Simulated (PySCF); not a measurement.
A species of formula C3H6BrFSi has this rotational fingerprint, computed with PBE0-D3(BJ)/def2-SVP geometry optimisation, gas phase (PySCF 2.14.0):

- Rotational constants: A = 3075, B = 1073, C = 839.0 MHz
- Dipole components: |μa| = 2.27 D, |μb| = 1.32 D, |μc| = 0.17 D
- Inertial defect: -33.10 u·Å²
- κ: -0.79

Question: Which structure is it? (One computed conformer of each.)
A. `[CH2:1]=[CH:2][CH2:3][Si@@H:4]([F:5])[Br:6]` with C1–C2–C3–Si4 -102°, C2–C3–Si4–F5 -179°
B. `[CH3:1]/[C:2]([F:3])=[CH:4]/[SiH2:5][Br:6]` with C2–C4–Si5–Br6 177°
C. `[F:1][Si@@H:2]([Br:3])[CH:4]1[CH2:5][CH2:6]1` with F1–Si2–C4–C5 90°

Answer: C. It is F[Si@@H](Br)C1CC1, an asymmetric top, point group C1. The candidates at the same level (rigid rotor, commonest isotopes):

```
           SMILES  A (MHz)  B (MHz)  C (MHz)  μa (D)  μb (D)  μc (D)  Δ (u·Å²)  point group                        rotor
 C=CC[Si@@H](F)Br     2383     1134    820.7    1.88    0.34    0.06    -41.81           C1               asymmetric top
F[Si@@H](Br)C1CC1     3075     1073    839.0    2.27    1.32    0.17    -33.10           C1               asymmetric top
C/C(F)=C/[SiH2]Br     6158    625.2    573.6    2.69    1.27    0.05     -9.33      near Cs  near-prolate asymmetric top
```

`C/C(F)=C/[SiH2]Br` has A 100 % too high; `C=CC[Si@@H](F)Br` has A 22 % too low. No structure here is proved a minimum.

Time and hardware: 3 timed runs behind this (PBE0-D3(BJ)/def2-SVP geometry optimisation; inputs of 12 atoms) took 55 s to 2.2 min of wall time each, on one thread of Arm Neoverse V1. The hosts were shared, so the times are rough.
